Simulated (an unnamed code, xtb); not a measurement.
C4H8N2Si: which of two isomers lies lower

We compare a, `C[SiH2]c1c[nH]cn1`, a singlet, with b, `[SiH3]Cc1cnc[nH]1`, a singlet. Both are isolated molecules in the gas phase, relaxed with PBE-D3(BJ)/def2-SVP; the shapes shown needn't be the lowest conformers.

a (Å):

```yaml
atoms:
  - { symbol: C, position_ang: [1.8378, 0.1282, 0.5409] }
  - { symbol: C, position_ang: [-0.8925, -1.1722, 0.0977] }
  - { symbol: C, position_ang: [-2.2457, -1.5033, 0.0658] }
  - { symbol: C, position_ang: [-1.0517, -3.0306, -1.0110] }
  - { symbol: N, position_ang: [-2.3286, -2.6839, -0.6408] }
  - { symbol: N, position_ang: [-0.1676, -2.1471, -0.5851] }
  - { symbol: Si, position_ang: [-0.0078, 0.2953, 0.8783] }
  - { symbol: H, position_ang: [2.0181, 0.0971, -0.5519] }
  - { symbol: H, position_ang: [2.4130, 0.9683, 0.9780] }
  - { symbol: H, position_ang: [2.2118, -0.8247, 0.9650] }
  - { symbol: H, position_ang: [-0.5456, 1.5874, 0.3110] }
  - { symbol: H, position_ang: [-0.2834, 0.3387, 2.3624] }
  - { symbol: H, position_ang: [-3.1343, -1.0110, 0.4758] }
  - { symbol: H, position_ang: [-3.1836, -3.2019, -0.8485] }
  - { symbol: H, position_ang: [-0.8363, -3.9390, -1.5896] }
```

b (Å):

```xyz
15

C     1.1815   -0.7443    0.9602
C    -0.0188   -0.1356    0.3129
C    -0.6693    1.0814    0.4926
C    -1.7433    0.0978   -1.0843
N    -1.7316    1.2118   -0.3737
N    -0.7261   -0.7491   -0.7117
Si    2.6589   -0.9688   -0.2300
H     2.2560   -1.8807   -1.3614
H     3.0693    0.3571   -0.8048
H     3.8254   -1.5939    0.4878
H     1.5110   -0.0890    1.7919
H     0.9489   -1.7319    1.4190
H    -0.4111    1.8656    1.2163
H    -2.4581   -0.1600   -1.8771
H    -0.5189   -1.6657   -1.1110
```

Runs give these differences E(b) − E(a): GFN2-xTB −0.341 eV; HF/STO-3G +0.404 eV (at GFN2-xTB geometries); r2SCAN-D4/def2-SVP +0.328 eV (at GFN2-xTB geometries).

Q: Estimate E(b) − E(a) at the level CCSD(T)/def2-SVP + ΔMP2/def2-TZVPP.

A: Calculated at CCSD(T)/def2-SVP + ΔMP2/def2-TZVPP: E(b) − E(a) = +0.383 eV, so structure a lies lower.

The same difference at several levels:

```json
{"level": "GFN2-xTB", "geometry": "GFN2-xTB", "E(b) − E(a) (eV)": "−0.341", "departure from the last row (eV)": "−0.724", "job, with rough time for the two": "optimisation"}
{"level": "HF/STO-3G", "geometry": "GFN2-xTB", "E(b) − E(a) (eV)": "+0.404", "departure from the last row (eV)": "+0.021", "job, with rough time for the two": "single point, 0.38 s"}
{"level": "r2SCAN-D4/def2-SVP", "geometry": "GFN2-xTB", "E(b) − E(a) (eV)": "+0.328", "departure from the last row (eV)": "−0.055", "job, with rough time for the two": "single point, 3.8 s"}
{"level": "PBE-D3(BJ)/def2-SVP", "geometry": "PBE-D3(BJ)/def2-SVP", "E(b) − E(a) (eV)": "+0.274", "departure from the last row (eV)": "−0.109", "job, with rough time for the two": "optimisation, 25 s"}
{"level": "HF/def2-SVP", "geometry": "PBE-D3(BJ)/def2-SVP", "E(b) − E(a) (eV)": "+0.312", "departure from the last row (eV)": "−0.070", "job, with rough time for the two": "part of the CCSD(T) run"}
{"level": "MP2/def2-SVP", "geometry": "PBE-D3(BJ)/def2-SVP", "E(b) − E(a) (eV)": "+0.301", "departure from the last row (eV)": "−0.082", "job, with rough time for the two": "part of the CCSD(T) run"}
{"level": "CCSD(T)/def2-SVP", "geometry": "PBE-D3(BJ)/def2-SVP", "E(b) − E(a) (eV)": "+0.278", "departure from the last row (eV)": "−0.105", "job, with rough time for the two": "single point"}
{"level": "CCSD(T)/def2-SVP + ΔMP2/def2-TZVPP", "geometry": "PBE-D3(BJ)/def2-SVP", "E(b) − E(a) (eV)": "+0.383", "departure from the last row (eV)": "", "job, with rough time for the two": "single point, 61 s"}
```

As drawn, b has 1 C–C, 1 Si–H in place of 1 C–Si, 1 C–H.

GFN2-xTB puts the two in the other order. The largest departure from CCSD(T)/def2-SVP + ΔMP2/def2-TZVPP is that of GFN2-xTB, 0.724 eV. A small imaginary or near-zero mode remains, so no thermal terms are given. The last row adds to CCSD(T) the change of the MP2 difference between the two basis sets, here +0.105 eV.

The correlated steps freeze 11 core orbitals. Programs: unnamed code, xtb 6.7.1; the last row on 4 threads of Arm Neoverse V1 on a shared host.
